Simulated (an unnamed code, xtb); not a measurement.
**C9H7+: 5 structures ranked**

5 gas-phase structures of C9H7+, from a drawn sample of its isomers (lower ones may exist). Each was relaxed with GFN2-xTB:

A. `C#Cc1ccccc[cH+]1`, a singlet
B. `C#Cc1ccc([CH2+])cc1`, a singlet
C. `c1ccc(-c2c[cH+]2)cc1`, a singlet
D. `C#C[CH+]c1ccccc1`, a singlet
E. `C#Cc1cccc([CH2+])c1`, a singlet

**Question.** Which do you expect lowest at r2SCAN-D4/def2-SVP, and how would the others follow?

**Answer.** Calculated order at r2SCAN-D4/def2-SVP: C (0.0), D (12.8), A (13.3), B (17.7), E (25.4) kcal/mol. Less than 1 kcal/mol parts D and A, so the order within that pair means little.

Energies above the lowest of each column, in kcal/mol; the last columns are at B3LYP-D3(BJ)/def2-SVP geometries and were run for some of them only (a dash: not run or not comparable):

```json
{"structure": "C", "GFN2-xTB": "0.0", "HF/STO-3G": "0.0", "r2SCAN-D4/def2-SVP": "0.0", "B3LYP-D3(BJ)/def2-SVP": "0.0", "CCSD(T)/def2-SVP + ΔMP2/def2-TZVPP": "0.0"}
{"structure": "D", "GFN2-xTB": "1.5", "HF/STO-3G": "17.9", "r2SCAN-D4/def2-SVP": "12.8", "B3LYP-D3(BJ)/def2-SVP": "10.3", "CCSD(T)/def2-SVP + ΔMP2/def2-TZVPP": "9.6"}
{"structure": "A", "GFN2-xTB": "1.0", "HF/STO-3G": "16.8", "r2SCAN-D4/def2-SVP": "13.3", "B3LYP-D3(BJ)/def2-SVP": "9.5", "CCSD(T)/def2-SVP + ΔMP2/def2-TZVPP": "8.6"}
{"structure": "B", "GFN2-xTB": "6.1", "HF/STO-3G": "22.5", "r2SCAN-D4/def2-SVP": "17.7", "B3LYP-D3(BJ)/def2-SVP": "15.1", "CCSD(T)/def2-SVP + ΔMP2/def2-TZVPP": "–"}
{"structure": "E", "GFN2-xTB": "13.3", "HF/STO-3G": "27.4", "r2SCAN-D4/def2-SVP": "25.4", "B3LYP-D3(BJ)/def2-SVP": "–", "CCSD(T)/def2-SVP + ΔMP2/def2-TZVPP": "–"}
```

Every level run on C puts it lowest or level with the lowest. CCSD(T)/def2-SVP + ΔMP2/def2-TZVPP orders those it was run on as C (0.0), A (8.6), D (9.6) kcal/mol. Less than 1 kcal/mol parts A and D, so the order within that pair means little. Flexible structures stand in one conformer each, not always the lowest. Frequencies (GFN2-xTB) were run for A, C, D alone. ΔMP2 is the change of the MP2 energy from the smaller to the larger basis.

Over these structures GFN2-xTB departs from r2SCAN-D4/def2-SVP by 3.8 kcal/mol on average once a common shift is removed. The r2SCAN-D4/def2-SVP energy: about 2.3 s on a shared host (unnamed code).

Hardware used for the timed runs behind this: 4 threads of Arm Neoverse V1. The machines were shared with other jobs. The unnamed code was a development build.
